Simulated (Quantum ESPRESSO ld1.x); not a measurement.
Task: Md+, configuration [Rn] 5f13 7d1 (not the ground configuration). All-electron calculation, scalar-relativistic Kohn-Sham, PBE, spin-unpolarised, spherical densities, point nucleus. Program: ld1.x of Quantum ESPRESSO 7.5. Some entries of the table are withheld. Estimate them.

| orbital | occ. | eigenvalue (eV) | <r^2> (bohr^2) |
|---|---|---|---|
| 1s | 2 | -146704 | 0.0001975 |
| 2s | 2 | -28471.1 | 0.002916 |
| 2p | 6 | -22705.2 | (1) |
| 3s | 2 | (2) | 0.01875 |
| 3p | 6 | -5836.05 | 0.02106 |
| 3d | 10 | -4686.29 | 0.01770 |
| 4s | 2 | (3) | 0.08491 |
| 4p | 6 | -1481.74 | 0.1023 |
| 4d | 10 | (4) | 0.1105 |
| 4f | 14 | -603.260 | 0.1041 |
| 5s | 2 | -466.110 | 0.3446 |
| 5p | 6 | -302.994 | 0.4485 |
| 5d | 10 | -152.342 | (5) |
| 6s | 2 | -72.9685 | 1.683 |
| 6p | 6 | -36.1438 | 2.800 |
| 5f | 13 | -16.2506 | 1.441 |
| 7d | 1 | -3.4498 | 67.70 |

Result: 
(1) 2p <r^2> (bohr^2): 0.002774
(2) 3s eigenvalue (eV): -7400.77
(3) 4s eigenvalue (eV): -1989.85
(4) 4d eigenvalue (eV): -1043.56
(5) 5d <r^2> (bohr^2): 0.6044

The calculation behind this needed 0.74 s of wall time on one thread (processor not recorded).
